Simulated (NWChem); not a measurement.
Species: CHClFNOSi; SMILES F[Si@@]1(Cl)N=CO1

```xyz
7

F      1.8600    -0.1513     0.0074
Si     0.2827     0.0464     0.0551
Cl    -0.5955    -1.7848     0.0371
N     -0.3662     1.3036     1.1116
C     -0.6734     1.8578    -0.0082
O     -0.3015     1.1356    -1.1428
H     -1.1841     2.8043    -0.1855
```
Atoms are numbered in this order, from 1.

Computed with NWChem. Pople sets run with spherical d functions. All runs use the structure optimised with B3LYP/6-31G* (spherical d). Atomic charges in e: unrestrained fits to the electrostatic potential beside Mulliken populations; buried atoms are poorly determined by the fit.

**Question.** Predict the results for Hartree-Fock/6-31G*. Quantities: ESP F1; Mulliken F1; ESP Si2; Mulliken Si2; ESP Cl3; Mulliken Cl3; ESP N4; Mulliken N4; ESP C5; Mulliken C5; relative RMS misfit of the potential (%).

**Answer.** 
```yaml
ESP F1: -0.36
Mulliken F1: -0.49
ESP Si2: 1.37
Mulliken Si2: 1.44
ESP Cl3: -0.27
Mulliken Cl3: -0.28
ESP N4: -0.79
Mulliken N4: -0.62
ESP C5: 0.57
Mulliken C5: 0.43
relative RMS misfit of the potential (%): 26
```
